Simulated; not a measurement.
A set of 12 reactions (redistribution), with CCSD(T)/CBS values in kJ/mol:

```csv
reaction,ΔE
`[CH3][AlH][SiH2][AlH2]` + `[SiH3][S][GeH3]` → `[CH3][AlH][S][GeH3]` + `[AlH2][SiH2][SiH3]`,-58.6
`B[SiH](C)BF` + `CNB[SiH3]` → `B[SiH](C)B[SiH3]` + `CNBF`,1.5
`F[SiH2][CH2][GeH3]` + `[CH3][Ga]([CH3])[OH]` → `O[SiH2][CH2][GeH3]` + `[CH3][Ga]([CH3])[F]`,13.5
`CC(F)[SiH3]` + `NB(N)O` → `CC(F)[SiH2]N` + `NBO`,21.5
`BO[SiH2]C#C` + `OCB(F)S` → `C#C[SiH2]CO` + `BOB(F)S`,-1.7
`CNB(F)F` + `C#[C][In]([F])[F]` → `C#CB(F)F` + `C[NH][In]([F])[F]`,97.2
`[O]=[Mo]([OH])([OH])([F])[F]` + `[OH][Nb]([OH])([F])([F])[F]` → `[O]=[Mo]([OH])([OH])([OH])[F]` + `[OH][Nb]([F])([F])([F])[F]`,-8.6
`CC[SiH]([SiH3])Cl` + `[NH2][Ti]([OH])([Cl])[Cl]` → `CC[SiH](O)[SiH3]` + `[NH2][Ti]([Cl])([Cl])[Cl]`,-2.7
`O[SiH](F)I` + `[Cl][Ge][Br]` → `F[SiH](Cl)I` + `[OH][Ge][Br]`,40.5
`BO[SiH2]C#C` + `B[SiH2]C#N` → `C#C[SiH2]C#N` + `BO[SiH2]B`,13.0
`BN[SiH](F)F` + `C=CCO[SiH3]` → `F[SiH](F)O[SiH3]` + `BNCC=C`,-102.4
`[CH3][SnH2][SiH3]` + `F[Si](F)(F)[SiH2]Cl` → `[SiH3][SnH2][Cl]` + `C[SiH2][Si](F)(F)F`,-25.3
```

Gas-phase electronic energies from the program, PBE0-D4/def2-TZVP geometries. CBS: MP2 limit from def2 TZ/QZ plus the TZ coupled-cluster correction, frozen cores. This one scheme is used for every species. DFT in def2-TZVPP. B3LYP here is the variant with VWN-RPA as its local correlation; programs differ in this. Elements past krypton have def2 core potentials. For Br, Ga, Ge, I, In, Mo, Nb, Sn, Ti outer-core shells are correlated without core-valence functions, which leaves a few kJ/mol of doubt a bond. Scalar relativity is left out up to krypton. One conformer a species, not always the lowest.

Q: Give the mean, mean absolute and largest difference (level minus CCSD(T)/CBS, kJ/mol) for: PBE-D4, r2SCAN-D4, ωB97M-V, PBE, r2SCAN, PBE0, B3LYP, HF/def2-TZVPP, MP2/def2-TZVPP, CCSD/def2-TZVPP, CCSD(T)/def2-TZVPP, HF/CBS(def2), MP2/CBS(def2), CCSD/CBS(def2). (Best estimate.)

A: the program gave:
| level | mean | mean absolute | largest |
| --- | --- | --- | --- |
| PBE-D4 | -0.7 | 4.3 | -8.9 |
| r2SCAN-D4 | -0.8 | 2.1 | -5.8 |
| ωB97M-V | 0.5 | 2.9 | 7.7 |
| PBE | 0.0 | 4.5 | -7.3 |
| r2SCAN | -0.6 | 2.1 | -5.6 |
| PBE0 | 0.8 | 3.6 | -6.3 |
| B3LYP | 0.3 | 2.8 | -7.2 |
| HF/def2-TZVPP | 1.8 | 6.5 | 20.6 |
| MP2/def2-TZVPP | -0.3 | 2.4 | 6.1 |
| CCSD/def2-TZVPP | 1.2 | 2.0 | 9.8 |
| CCSD(T)/def2-TZVPP | 0.6 | 1.6 | 6.7 |
| HF/CBS(def2) | 1.6 | 6.4 | 19.5 |
| MP2/CBS(def2) | -0.9 | 1.8 | -4.8 |
| CCSD/CBS(def2) | 0.6 | 1.4 | 3.9 |

The largest T1 diagnostic in the set is 0.025, for `[NH2][Ti]([Cl])([Cl])[Cl]` (customary mark 0.02).

CCSD(T)/CBS is a level of theory with its own doubt, and the functionals carry their triple-zeta basis error, so these figures describe this set and don't rank the functionals.

Wall-clock times of runs on species here (3 to 15 atoms): PBE-D4/def2-TZVPP single point (47 runs), 1 to 7.5 s each on 2 to 4 threads, plus one NVIDIA H100 GPU for 2 of the runs; PBE0-D4/def2-TZVPP single point (47 runs), 0.9 to 8.5 s each on 2 to 4 threads, plus one NVIDIA H100 GPU for 2 of the runs; B97M-V/def2-TZVPP single point (39 runs), 2.6 to 17 s each on 2 to 4 threads; wB97M-V/def2-TZVPP single point (47 runs), 3.6 to 25 s each on 2 to 4 threads, plus one NVIDIA H100 GPU for 2 of the runs; CCSD(T)/def2-TZVPP single point (47 runs), 3.8 s to 9.9 min each on 2 to 4 threads, plus one NVIDIA H100 GPU for 5 of the runs; PBE0-D4/def2-TZVP vibrational analysis (39 runs), 31 s to 4.9 min each on 2 to 4 threads. They ran on various AMD EPYC, Arm Neoverse and Intel Xeon processors (where recorded). Some hosts and some GPUs were shared with other jobs. The program was a development build.
